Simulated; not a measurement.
Steps of a relaxation of C₂H₉IN₂OZr (`C[N](C)[Zr]([NH2])([OH])[I]`) with RKS PBE0-D4/def2-TZVP.

```sh
$ dft run in.yaml --threads 4 --pin off --events-out ev --progress --plain --max-ram 66560MiB --backend cuda --devices 0, --max-vram 37GiB
```

```yaml
crystal:
  periodic: [false, false, false]
  atoms:
    - {symbol: C, position_ang: [-0.321780, 1.469490, -0.930980]}
    - {symbol: N, position_ang: [-0.485860, 0.018610, -0.925530]}
    - {symbol: C, position_ang: [-1.855890, -0.322790, -0.548260]}
    - {symbol: Zr, position_ang: [0.757500, -0.715350, 0.485100]}
    - {symbol: N, position_ang: [2.695850, -0.449340, -0.022190]}
    - {symbol: O, position_ang: [0.216330, -0.001820, 2.144200]}
    - {symbol: I, position_ang: [0.049330, -3.386920, 1.011120]}
    - {symbol: H, position_ang: [-0.537450, 1.916080, 0.067050]}
    - {symbol: H, position_ang: [0.705040, 1.720100, -1.230720]}
    - {symbol: H, position_ang: [-1.009120, 1.933760, -1.656860]}
    - {symbol: H, position_ang: [-2.000700, -1.410090, -0.619070]}
    - {symbol: H, position_ang: [-2.571290, 0.152740, -1.237100]}
    - {symbol: H, position_ang: [-2.106970, 0.021920, 0.483640]}
    - {symbol: H, position_ang: [3.056590, 0.382010, -0.497210]}
    - {symbol: H, position_ang: [3.457210, -0.780260, 0.580350]}
    - {symbol: H, position_ang: [-0.048800, -0.548160, 2.896460]}
basis:
  gaussian: {orbitals: def2-TZVP}
hamiltonian: {xc: pbe0, dispersion: d4}
relax: {f_tol: 0.005, max_steps: 150}
```

Positions (Å) and forces (eV/Å) along the path, 10 of 26 steps:

```xyz
16
step=1 energy=-16629.3721 eV
C    -0.322    1.469   -0.931    0.024   -0.102   -0.015
N    -0.486    0.019   -0.926   -0.468    0.585    0.481
C    -1.856   -0.323   -0.548   -0.129   -0.082   -0.062
Zr    0.757   -0.715    0.485    0.215   -1.878   -1.458
N     2.696   -0.449   -0.022    0.951    0.600    0.393
O     0.216   -0.002    2.144   -0.460    0.375    1.678
I     0.049   -3.387    1.011    0.228    0.202   -0.107
H    -0.537    1.916    0.067    0.056    0.039   -0.366
H     0.705    1.720   -1.231   -0.152    0.149    0.026
H    -1.009    1.934   -1.657    0.194   -0.008    0.101
H    -2.001   -1.410   -0.619   -0.049    0.268    0.111
H    -2.571    0.153   -1.237    0.061   -0.068    0.083
H    -2.107    0.022    0.484   -0.039   -0.178   -0.425
H     3.057    0.382   -0.497   -0.128   -0.433   -0.016
H     3.457   -0.780    0.580   -0.355    0.079   -0.321
H    -0.049   -0.548    2.896    0.052    0.453   -0.102
16
step=4 energy=-16629.8334 eV
C    -0.350    1.533   -0.894   -0.096   -0.106    0.006
N    -0.535    0.112   -0.643   -0.251    0.173    0.136
C    -1.941   -0.263   -0.575    0.102    0.162   -0.021
Zr    0.778   -0.840    0.570    0.055    0.104    0.111
N     2.691   -0.421    0.039    0.311    0.370   -0.598
O     0.443   -0.136    2.357   -0.378   -0.579    0.533
I     0.286   -3.552    0.857   -0.010    0.002   -0.084
H    -0.753    2.155   -0.073    0.070   -0.093   -0.176
H     0.715    1.767   -1.011   -0.083    0.031    0.046
H    -0.856    1.839   -1.824    0.107   -0.075    0.119
H    -2.043   -1.350   -0.490   -0.028    0.055    0.020
H    -2.476    0.049   -1.489    0.110   -0.090    0.131
H    -2.453    0.204    0.288    0.067   -0.068   -0.204
H     3.001    0.080   -0.807   -0.285   -0.416    0.612
H     3.517   -0.637    0.587   -0.139    0.048   -0.021
H    -0.025   -0.542    3.110    0.450    0.483   -0.610
16
step=5 energy=-16629.9099 eV
C    -0.350    1.533   -0.886   -0.045    0.005   -0.059
N    -0.555    0.136   -0.542   -0.310    0.270   -0.037
C    -1.958   -0.241   -0.577   -0.075    0.095   -0.068
Zr    0.775   -0.852    0.613    0.115    0.039    0.337
N     2.658   -0.409    0.017    0.307    0.129   -0.035
O     0.587   -0.222    2.456   -0.469   -0.538    0.248
I     0.289   -3.588    0.744   -0.019    0.097   -0.074
H    -0.836    2.214   -0.155    0.142   -0.185   -0.254
H     0.725    1.765   -0.908   -0.197    0.042    0.028
H    -0.761    1.765   -1.891    0.151   -0.110    0.338
H    -2.065   -1.321   -0.410   -0.050    0.147    0.003
H    -2.404   -0.012   -1.567    0.164   -0.108    0.329
H    -2.553    0.295    0.193    0.165   -0.151   -0.277
H     2.936   -0.004   -0.874   -0.068   -0.175    0.250
H     3.486   -0.510    0.606   -0.303    0.067   -0.232
H     0.026   -0.549    3.180    0.491    0.376   -0.498
16
step=6 energy=-16629.9978 eV
C    -0.328    1.525   -0.872   -0.289    0.053   -0.060
N    -0.580    0.177   -0.437    0.656   -0.592    0.287
C    -1.956   -0.235   -0.554   -0.039    0.251    0.016
Zr    0.782   -0.856    0.659   -0.294    0.138   -0.112
N     2.631   -0.370   -0.003    0.108    0.077    0.032
O     0.599   -0.328    2.511   -0.014   -0.235    0.070
I     0.252   -3.580    0.548    0.003    0.032   -0.048
H    -0.887    2.240   -0.251    0.016    0.123   -0.089
H     0.733    1.795   -0.819   -0.082   -0.144    0.054
H    -0.654    1.645   -1.912    0.022    0.163   -0.074
H    -2.095   -1.287   -0.280    0.100    0.102    0.002
H    -2.300   -0.113   -1.589   -0.097   -0.044   -0.024
H    -2.597    0.379    0.094   -0.147   -0.033   -0.054
H     2.890   -0.118   -0.951   -0.025   -0.079    0.129
H     3.457   -0.351    0.584   -0.027    0.044   -0.091
H     0.054   -0.522    3.274    0.111    0.144   -0.037
16
step=9 energy=-16630.1273 eV
C    -0.341    1.514   -0.982   -0.012    0.010   -0.049
N    -0.578    0.240   -0.346    0.137    0.019    0.039
C    -1.957   -0.186   -0.423   -0.115    0.120   -0.100
Zr    0.767   -0.899    0.645    0.154    0.001    0.149
N     2.637   -0.315    0.099   -0.065    0.112   -0.062
O     0.663   -0.686    2.558   -0.245    0.058    0.148
I     0.165   -3.538    0.058    0.040   -0.072   -0.081
H    -0.959    2.306   -0.533    0.025   -0.044   -0.027
H     0.707    1.808   -0.873   -0.064   -0.022   -0.028
H    -0.577    1.481   -2.057    0.000   -0.002    0.065
H    -2.100   -1.152    0.076   -0.009    0.073   -0.053
H    -2.273   -0.308   -1.474    0.032   -0.031    0.185
H    -2.634    0.547    0.045    0.053   -0.076   -0.017
H     2.979   -0.282   -0.858   -0.040   -0.041    0.243
H     3.376   -0.026    0.731   -0.103   -0.080   -0.142
H     0.124   -0.504    3.333    0.212   -0.025   -0.268
16
step=10 energy=-16630.1440 eV
C    -0.336    1.508   -1.007    0.046   -0.011   -0.013
N    -0.555    0.251   -0.332    0.018   -0.027   -0.008
C    -1.938   -0.173   -0.379    0.023   -0.022   -0.060
Zr    0.755   -0.924    0.665    0.030    0.215   -0.317
N     2.588   -0.245    0.116    0.386   -0.209   -0.162
O     0.620   -0.681    2.565    0.021   -0.133   -0.024
I     0.222   -3.541   -0.128    0.050    0.028    0.013
H    -0.951    2.306   -0.567   -0.007    0.004    0.002
H     0.710    1.810   -0.929   -0.037   -0.039   -0.010
H    -0.597    1.446   -2.075   -0.004   -0.026    0.042
H    -2.072   -1.132    0.135   -0.030    0.016    0.027
H    -2.274   -0.328   -1.417    0.040    0.029    0.099
H    -2.609    0.562    0.088    0.018   -0.004    0.010
H     2.987   -0.361   -0.819   -0.249    0.070    0.404
H     3.353   -0.039    0.755   -0.242    0.031   -0.143
H     0.096   -0.459    3.328   -0.063    0.077    0.142
16
step=14 energy=-16630.1951 eV
C    -0.338    1.462   -1.165    0.003   -0.038    0.000
N    -0.514    0.279   -0.362   -0.069    0.045   -0.016
C    -1.902   -0.097   -0.197    0.060    0.012   -0.014
Zr    0.762   -0.938    0.603    0.016   -0.020   -0.011
N     2.623   -0.251    0.228   -0.003    0.001   -0.027
O     0.453   -0.861    2.503   -0.082    0.033    0.102
I     0.383   -3.472   -0.477   -0.002    0.000    0.003
H    -0.868    2.321   -0.729    0.014   -0.010   -0.016
H     0.721    1.718   -1.237   -0.035   -0.009    0.000
H    -0.729    1.317   -2.183    0.005    0.007    0.023
H    -1.997   -0.999    0.423   -0.006    0.010    0.002
H    -2.373   -0.334   -1.160    0.005    0.010    0.016
H    -2.486    0.700    0.286    0.004   -0.009   -0.003
H     3.089   -0.361   -0.665   -0.002    0.001    0.006
H     3.284    0.118    0.896    0.022    0.011    0.027
H    -0.108   -0.602    3.234    0.071   -0.045   -0.090
16
step=19 energy=-16630.1989 eV
C    -0.342    1.422   -1.233   -0.002    0.001   -0.001
N    -0.514    0.292   -0.359    0.000   -0.006    0.005
C    -1.901   -0.048   -0.137   -0.007   -0.004   -0.002
Zr    0.773   -0.920    0.598    0.005   -0.004    0.003
N     2.637   -0.213    0.269    0.017    0.006    0.005
O     0.430   -0.926    2.493   -0.015    0.008   -0.010
I     0.423   -3.424   -0.557    0.000    0.000   -0.002
H    -0.831    2.320   -0.830   -0.001    0.001    0.002
H     0.718    1.647   -1.360    0.006    0.002   -0.001
H    -0.775    1.230   -2.225    0.000   -0.001   -0.004
H    -1.994   -0.923    0.521    0.001    0.003   -0.001
H    -2.407   -0.311   -1.076    0.001    0.001    0.001
H    -2.454    0.777    0.334    0.000    0.002    0.001
H     3.115   -0.277   -0.622   -0.003    0.000    0.002
H     3.291    0.123    0.964   -0.011   -0.005   -0.008
H    -0.169   -0.770    3.220    0.010   -0.004    0.008
16
step=21 energy=-16630.1991 eV
C    -0.340    1.413   -1.243   -0.003    0.002   -0.002
N    -0.517    0.292   -0.358    0.005    0.000    0.001
C    -1.906   -0.038   -0.130   -0.008   -0.004    0.000
Zr    0.774   -0.917    0.598   -0.003   -0.002    0.005
N     2.637   -0.205    0.274   -0.007    0.000    0.008
O     0.430   -0.935    2.493   -0.009    0.003   -0.012
I     0.430   -3.415   -0.573    0.001    0.000    0.001
H    -0.828    2.316   -0.850    0.001   -0.002    0.000
H     0.721    1.633   -1.371   -0.001   -0.001    0.000
H    -0.772    1.212   -2.234    0.001    0.000    0.003
H    -2.002   -0.906    0.538    0.002    0.003   -0.003
H    -2.415   -0.307   -1.065    0.003    0.001    0.003
H    -2.453    0.794    0.333    0.002   -0.001   -0.001
H     3.116   -0.257   -0.616    0.006    0.000   -0.008
H     3.288    0.125    0.974    0.004    0.001    0.000
H    -0.163   -0.804    3.230    0.006   -0.001    0.007
16
step=26 energy=-16630.1992 eV
C    -0.340    1.415   -1.242    0.002    0.000    0.001
N    -0.518    0.291   -0.360   -0.002    0.001   -0.001
C    -1.907   -0.039   -0.135    0.000   -0.001    0.003
Zr    0.772   -0.917    0.599   -0.002   -0.003   -0.002
N     2.635   -0.205    0.274    0.001   -0.001    0.001
O     0.426   -0.931    2.492    0.000    0.001    0.001
I     0.430   -3.417   -0.567    0.000    0.000    0.000
H    -0.828    2.317   -0.846    0.000    0.000   -0.001
H     0.721    1.635   -1.368    0.000    0.001   -0.001
H    -0.772    1.217   -2.234    0.000    0.000    0.000
H    -2.004   -0.907    0.531    0.000    0.000    0.000
H    -2.415   -0.307   -1.071    0.001    0.000    0.000
H    -2.454    0.793    0.329    0.000    0.001   -0.001
H     3.113   -0.262   -0.617   -0.001    0.001    0.000
H     3.288    0.126    0.971    0.001    0.001    0.000
H    -0.149   -0.807    3.243    0.001    0.000   -0.001
```

It took 110 s on 4 threads of an AMD EPYC 7R13 on a shared host and a share of an NVIDIA H100 80 GB, with 1 GiB of host memory at the peak.
